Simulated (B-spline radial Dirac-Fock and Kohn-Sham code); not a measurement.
## Binding energies of Ds³⁴⁺

System: the Ds³⁴⁺ ion, [Xe] 4f14 5d8 (predicted ground configuration); nuclear rms radius 6.0522 fm (A = 282).

Method: multi-electron Dirac-Fock with separately optimised hole states, Breit and Lamb-shift corrections added in first order. Computed with a radial atomic solver. No correlation. Energies are counted from the vacuum level. Subshells whose hole state is unreliable or did not converge are left out.

All terms are in eV, carry their sign (relaxation lowers the binding energy) and add up to the binding energy; ⟨r⟩ is the mean radius of the orbital in the initial state.

```
subshell  −ε (Koopmans)  relaxation    Breit  self-energy  vacuum polarisation  binding energy  ⟨r⟩ (bohr)
      1s       184288.0     -110.36  -920.43      -746.57               252.11        182762.7       0.010
      2s        38176.9      -58.53  -128.06      -141.02                47.87         37897.1       0.042
   2p1/2        37120.1      -66.38  -213.52       -29.20                11.17         36822.2       0.033
   2p3/2        27329.8      -54.88   -93.79       -12.60                -1.26         27167.3       0.046
      3s        11045.6      -28.05   -27.92       -32.68                11.57         10968.5       0.110
   3p1/2        10545.5      -30.24   -46.13        -7.67                 3.02         10464.5       0.102
   3p3/2         8167.8      -24.41   -19.23        -3.72                -0.41          8120.0       0.125
      4s         3895.6       -9.00    -7.62        -9.36                 3.35          3873.0       0.236
   4p1/2         3653.9       -9.42   -12.46        -2.05                 0.87          3630.9       0.231
   4p3/2         2967.1       -6.91    -4.61        -0.97                -0.14          2954.5       0.272
   4f5/2         1989.1       -8.27    -1.12         0.54                -0.11          1980.1       0.253
   4f7/2         1955.7       -7.91    -0.38         0.42                -0.11          1947.7       0.258
      5s         1704.0       -1.58    -2.44        -2.94                 1.06          1698.1       0.457
   5p1/2         1590.7       -1.60    -3.81        -0.62                 0.27          1585.0       0.462
   5p3/2         1375.1       -1.09    -1.38        -0.29                -0.05          1372.3       0.526
      5d         1183.0       -0.98    -0.86         0.12                -0.05          1181.2       0.559
```

For the deepest level, K (1s), the Breit terms make up -0.504 % of the binding energy, QED -0.271 % and orbital relaxation -0.060 %.

Spin-orbit splittings: 2p 9654.9 eV, 3p 2344.5 eV, 4p 676.4 eV, 4f 32.37 eV, 5p 212.7 eV.

Going to the tabulated ground configuration of the next ion removes an electron from O4,5 (5d), computed at 1181.2 eV. NIST lists 1165 ± 5 eV as the ionisation energy of this species (theoretical), -16.20 eV from the computed value. Where a p, d or f shell is open in either ion the computed value averages over both j values and all terms, while the table refers to the lowest levels; that difference holds spin-orbit splitting (largest in heavy or highly charged ions), term energies where several electrons share open shells, and correlation, and it can reach 10 % or more.
